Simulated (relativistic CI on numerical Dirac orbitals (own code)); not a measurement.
## One change at a time: Md LXXXII

Base calculation: Dirac-Coulomb-Breit CI, KLI orbitals optimised for each configuration, a model potential for QED, unscaled Slater integrals.

Configurations in the expansion (outside the closed core [Ne]): 3s²3p⁶3d², 3s²3p⁵3d³, 3s3p⁶3d³, 3s²3p⁶3d4s, 3s²3p⁶3d4p, 3s²3p⁶3d4d, 3s²3p⁵3d²4s, 3s²3p⁶3d4f, 3s²3p⁵3d²4p, 3s²3p⁶4s², 3s²3p⁵3d²4d, 3p⁶3d⁴, 3p⁵3d⁵, 3p⁵3d⁴4s. Double excitations out of closed p, d and f shells are left out; levels of such configurations are missing from the list, as are those of other unlisted configurations, and high levels can miss mixing partners. These lack a partner that the ground configuration has and come out too high: 3s²3p⁵3d²4p, 3s²3p⁵3d²4d.

The lowest level and the first level of each name with at least 55 % of one term (blank where a level has no safe partner in the second run):

| Level | Base (eV) | Shift (eV) |
| --- | --- | --- |
| 3s²3p⁶3d² ³F2 | 0.00 | 0.00 |
| 3s²3p⁶3d² ³P0 | 38.37 | -3.46 |
| 3s²3p⁶3d² ³F3 | 316.47 | +0.53 |
| 3s²3p⁶3d² ¹G4 | 336.73 | -1.67 |
| 3s²3p⁶3d² ³P1 | 341.31 | -1.62 |
| 3s²3p⁶3d² ³F4 | 644.58 | -0.11 |
| 3s²3p⁶3d² ¹S0 | 695.92 | -4.74 |
| 3s²3p⁵3d³ ³I°7 | 1055.07 | +1.36 |

At this charge energies of transitions that change n are usually good to better than 1 %, and those within a shell (Δn = 0) to a few per cent.

Q: One thing was changed in a second run, which moved the levels as shown. Which?
A. one mean potential for all configurations
B. configuration mixing switched off
C. Breit term removed
D. valence Slater integrals scaled by 0.9
E. QED terms removed
F. non-relativistic limit

A: D. Valence Slater integrals scaled by 0.9. Scaling acts on the splittings between terms and on the mixing, and leaves the fine structure of pure LS terms nearly alone; in jj coupling it moves the levels of one term differently.

LS names give the leading component of a level, which can be under half, so a name can repeat, a term be missing and a line seem to break the LS rules.

Timing: of two timed runs behind this, the shorter took 0.94 s of wall time and the longer 0.95 s, on one thread of Arm Neoverse V2. The hosts were shared, so the times are rough.
